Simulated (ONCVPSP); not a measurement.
## thorium: one change to an ONCV potential, before and after

* Element: thorium (Th)
* Generator: ONCVPSP 4.0.1
* Type: optimised norm-conserving Vanderbilt (ONCV)
* Functional: PBE
* Relativity: scalar-relativistic
* Frozen core: [Xe] 4f14 5d10
* Valence charge: 12
* Reference configuration: 6s2 6p6 6d2 7s1.75 7p0.25
* Partial waves: 6s+7s: rc 2.25 bohr, ncon 3, nbas 6, qcut 5.7 1/bohr, 2 projectors; 6p+7p: rc 3.35 bohr, ncon 5, nbas 9, qcut 3.2 1/bohr, 3 projectors, debl 0.4 Ha; 6d: rc 3.40 bohr, ncon 4, nbas 9, qcut 4.5 1/bohr, 3 projectors, debl 0.9 Ha; f scattering state at 0.11 Ha: rc 3.40 bohr, ncon 5, nbas 9, qcut 3.7 1/bohr, 2 projectors, debl 2.2 Ha
* Local potential: polynomial inside 2.15 bohr (lpopt 5, dvloc0 0 Ha)
* Core correction: Teter function, fcfact 3.5, rcfact 1.75

In the f channel the program set the typed energies aside and used -0.152, 2.048 Ha.

All-electron outer shells of the reference configuration (PBE, scalar-relativistic, ld1.x):

| shell | level (eV) | outermost node (bohr) | outermost maximum (bohr) |
| --- | --- | --- | --- |
| 5d | -91.24 | 0.44 | 0.83 |
| 6s | -46.23 | 0.81 | 1.42 |
| 6p | -23.67 | 0.93 | 1.67 |
| 7s | -4.63 | 1.82 | 3.49 |
| 6d | -3.36 | 1.12 | 2.43 |
| 7p | -1.42 | 2.27 | 4.89 |

Change: local potential polynomial inside 1.65 bohr (lpopt 5, dvloc0 2 Ha).

Cutoffs: the cutoffs (Ha) at which the residual kinetic energy of the hardest occupied pseudo-wave falls to 1 and 0.1 mHa per electron; they do not see the model core or the augmentation charge, which bear on the density cutoff. Errors are all-electron minus pseudo energies relative to the spin-unpolarised reference configuration.

Predict the effect on cutoff, ghosts and configuration errors.

The potential gets neither clearly harder nor softer (11 Ha and 13 Ha → 11 Ha and 13 Ha); the lowest positive-energy flag moves from s at 120.8 eV to s at 52.5 eV; the errors of the 4 common tests hardly move; the range in which the s phases agree narrows (upper end 4.2 → 1.8); neither file shows a bound ghost.

```tsv
quantity	base	changed
cutoff, loose	11 Ha	11 Ha
cutoff, tight	13 Ha	13 Ha
bound ghosts	none	none
GHOST(+) flags under 300 eV	s at 120.8 eV	s at 52.5 eV, p at 124.2 eV
error for 6s2 6p6 6d2 7s2 7p0, meV [ΔE -0.80 eV]	-0.1	-0.1
error for 6s2 6p6 6d2 7s1 7p0, meV [ΔE 6.09 eV]	-6.5	-6.5
error for 6s2 6p6 6d2 7s0 7p0, meV [ΔE 18.27 eV]	-47	-47
error for 6s2 6p6 6d2 7s1 7p1, meV [ΔE 2.46 eV]	-2.7	-2.7
s: phases at 2.29 bohr within 0.05 rad from the reference energy up to (Ha; the scan ends near 5)	4.2	1.8
p: phases at 3.39 bohr within 0.05 rad from the reference energy up to (Ha; the scan ends near 5)	2.8	2.7
d: phases at 3.45 bohr within 0.05 rad from the reference energy up to (Ha; the scan ends near 5)	3.6	3.6
f: phases at 3.45 bohr within 0.05 rad from the reference energy up to (Ha; the scan ends near 5)	0.1	0.2
rms error of d²Exc/dni dnj with the model core, mHa	2.05	2.05
```

Base: The cutoffs count occupied waves only; projector 2 of the f channel, the hardest unoccupied one, needs 37 Ha at the loose tolerance. Changed file: The cutoffs count occupied waves only; projector 2 of the f channel, the hardest unoccupied one, needs 37 Ha at the loose tolerance.

Timing: of two timed runs behind this, the shorter took 8.3 s of wall time and the longer 8.9 s, on one thread (processor not recorded).
